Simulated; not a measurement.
A set of 12 reactions (isomerisation), with CCSD(T)/CBS values in kJ/mol:

```csv
reaction,ΔE
`B[CH](C)[ZnH]` → `C[B](C)[ZnH]`,3.6
`OC=C(F)F` → `F[C@@H]1O[C@H]1F`,7.3
`CC(C)[NH][AlH2]` → `C[CH]([AlH2])CN`,136.7
`[SiH3]C1=NCO1` → `O[SiH2]C1=NC1`,-122.2
`[SiH2]1[SiH2][GeH2][SiH2][GeH2][SiH2]1` → `[SiH2]1[SiH2][GeH2][SiH2][SiH2][GeH2]1`,-0.3
`FC1C=CO1` → `OC1=C(F)C1`,119.0
`C=CC=C(F)F` → `CC#CC(F)F`,47.6
`BN(C)[SiH2][SiH3]` → `B[SiH2][SiH](C)N`,81.5
`BC(O)OC` → `CCB(O)O`,-469.7
`[F][Zn][O][SiH3]` → `F[SiH2][O][ZnH]`,-107.8
`[CH3][Ge]([OH])([OH])[F]` → `OC(F)[O][GeH3]`,294.4
`CCC#N` → `CC=C=N`,114.1
```

Gas-phase electronic energies from the program, PBE0-D4/def2-TZVP geometries. CCSD(T)/CBS is the MP2 limit (def2-TZVPP, def2-QZVPP) plus CCSD(T) − MP2 in def2-TZVPP, frozen cores. DFT in def2-TZVPP. B3LYP here is the variant with VWN-RPA as its local correlation; programs differ in this. For Ge outer-core shells are correlated without core-valence functions, which leaves a few kJ/mol of doubt a bond. Scalar relativity is left out up to krypton. Each species was taken in one conformer, which may not be the lowest. Close contacts that the SMILES don't draw, and that count in the energies: O···B 1.65 Å in `BC(O)OC`.

(1) Give the mean, mean absolute and largest difference (level minus CCSD(T)/CBS, kJ/mol) for: r2SCAN-D4, B3LYP-D4, ωB97X-V, ωB97M-V, B2PLYP, PBE, B3LYP, MP2/def2-TZVPP, SCS-MP2/def2-TZVPP, CCSD/def2-TZVPP, CCSD(T)/def2-TZVPP, HF/def2-QZVPP, MP2/def2-QZVPP, MP2/CBS(def2). (Best estimate.)

The largest T1 diagnostic in the set is 0.017, for `[F][Zn][O][SiH3]` (customary mark 0.02).

CCSD(T)/CBS is a level of theory with its own doubt, and the functionals carry their triple-zeta basis error, so these figures describe this set and don't rank the functionals.

Answers

(1) The calculation gave: 
```json
{"level": "r2SCAN-D4", "mean": "-3.5", "mean absolute": "10.3", "largest": "-26.0"}
{"level": "B3LYP-D4", "mean": "-2.3", "mean absolute": "9.3", "largest": "-20.9"}
{"level": "ωB97X-V", "mean": "-1.8", "mean absolute": "8.1", "largest": "-23.8"}
{"level": "ωB97M-V", "mean": "-2.7", "mean absolute": "6.4", "largest": "-19.3"}
{"level": "B2PLYP", "mean": "-1.2", "mean absolute": "4.1", "largest": "-7.6"}
{"level": "PBE", "mean": "-3.9", "mean absolute": "15.3", "largest": "-33.1"}
{"level": "B3LYP", "mean": "-2.9", "mean absolute": "9.0", "largest": "-20.8"}
{"level": "MP2/def2-TZVPP", "mean": "-0.2", "mean absolute": "7.8", "largest": "13.4"}
{"level": "SCS-MP2/def2-TZVPP", "mean": "1.3", "mean absolute": "6.3", "largest": "16.3"}
{"level": "CCSD/def2-TZVPP", "mean": "-0.4", "mean absolute": "3.1", "largest": "7.7"}
{"level": "CCSD(T)/def2-TZVPP", "mean": "0.8", "mean absolute": "3.6", "largest": "-7.1"}
{"level": "HF/def2-QZVPP", "mean": "-1.8", "mean absolute": "7.9", "largest": "-19.9"}
{"level": "MP2/def2-QZVPP", "mean": "-0.5", "mean absolute": "7.6", "largest": "18.2"}
{"level": "MP2/CBS(def2)", "mean": "-1.0", "mean absolute": "7.4", "largest": "20.5"}
```

Wall-clock times of runs on species here (7 to 18 atoms): PBE0-D4/def2-TZVPP single point (24 runs), 0.95 to 4.6 s each on 2 to 6 threads, plus one NVIDIA H100 GPU for 2 of the runs; r2SCAN-D4/def2-TZVPP single point (24 runs), 1.4 to 7 s each on 2 to 6 threads, plus one NVIDIA H100 GPU for 2 of the runs; B97M-V/def2-TZVPP single point (18 runs), 2 to 14 s each on 2 to 6 threads, plus one NVIDIA H100 GPU for 2 of the runs; wB97M-V/def2-TZVPP single point (24 runs), 2.9 to 18 s each on 2 to 6 threads, plus one NVIDIA H100 GPU for 2 of the runs; PBE0-D4/def2-TZVP relaxation (24 runs), 8.5 to 52 s each on 2 to 6 threads, plus one NVIDIA H100 GPU for 2 of the runs; CCSD(T)/def2-TZVPP single point (20 runs), 17 s to 18 min each on 2 to 6 threads, plus one NVIDIA H100 GPU for 2 of the runs. They ran on various AMD EPYC, Arm Neoverse and Intel Xeon processors (where recorded). Some hosts and some GPUs were shared, so the times are rough. The program was a development build.
